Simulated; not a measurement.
Dispersion coefficients C6 (hartree bohr^6) between ground-configuration atoms and ions, from the Casimir-Polder integral (3/pi) of alpha_A(iw) alpha_B(iw). All-electron calculation, scalar-relativistic Kohn-Sham, LDA (Slater exchange, Perdew-Wang correlation), spin-polarised, spherical densities, finite nucleus; open shells are filled with parallel spins first (spin-orbit coupling, left out, can overturn this in heavy ions); Fermi nuclear charge, rms radius of each element as measured or else 0.836 A^(1/3) + 0.57 fm. Program: a radial shooting solver on a logarithmic mesh with Libxc functionals. Response by self-consistent Sternheimer equations with the Hartree and adiabatic LDA kernel, the relativistic mass of each level held fixed and spin-orbit coupling left out. For heavy and open-shell atoms this level of theory can miss by tens of per cent.

C6,Sm+,Cf,Db3+,Br,S2+,Fm+,Lr
Sm+,662.8,,,,,,
Cf,1061,1700,,,,,
Db3+,168.6,264.9,66.38,,,,
Br,313.4,498.9,103.1,179.8,,,
S2+,113.1,179.2,40.26,67.95,26.08,,
Fm+,494.9,789.7,144.8,255.9,94.66,386.6,
Lr,1284,2057,302.4,579.2,206.1,936.4,2520

Static polarisabilities (bohr^3): Sm+ ([Xe] 4f6 6s1) 75.16, Cf ([Rn] 5f10 7s2) 118.4, Db3+ ([Rn] 5f14 6d2) 10.30, Br ([Ar] 3d10 4s2 4p5) 22.23, S2+ ([Ne] 3s2 3p2) 7.239, Fm+ ([Rn] 5f12 7s1) 45.16, Lr ([Rn] 5f14 7s2 7p1) 169.4. The combination rule 2 Ca Cb / ((alpha_b/alpha_a) Ca + (alpha_a/alpha_b) Cb) gives 67.64 for S2+-Br, against 67.95 from the integral.

Timing: 7 timed runs behind this took 0.37 to 4 s of wall time each (median 2 s), on one thread (processor not recorded).
